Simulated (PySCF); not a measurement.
How the electrostatic solvation energy scales with the dielectric constant

System: BiF2, charge +1, singlet, geometry from GFN2-xTB (such geometries of metal compounds can be far from the true shape) (core potentials on Bi). Level: B3LYP/def2-SVP (PySCF). Sums are taken with unrounded values, so a last digit can differ.

IEF-PCM at a fixed geometry gives E(solvent) - E(gas) = -79.49 kcal/mol in water (ε = 78.3553). Other solvents: methanol (ε = 32.613), n-hexane (ε = 1.8819).

**Question.** Estimate the other solvents by scaling with f(ε) = 1 - 1/ε (Born, for a charge).

**Answer.** f = 0.9872 for water; each estimate is -79.49 × f(ε)/0.9872.
| solvent | f(ε) | estimate (kcal/mol) | IEF-PCM run (kcal/mol) |
|---|---|---|---|
| methanol | 0.9693 | -78.05 | -77.86 |
| n-hexane | 0.4686 | -37.73 | -35.67 |
A sphere with this energy has the Born radius q²f/(2|ΔE|) = 2.06 Å. Cavity and dispersion terms are in neither column.
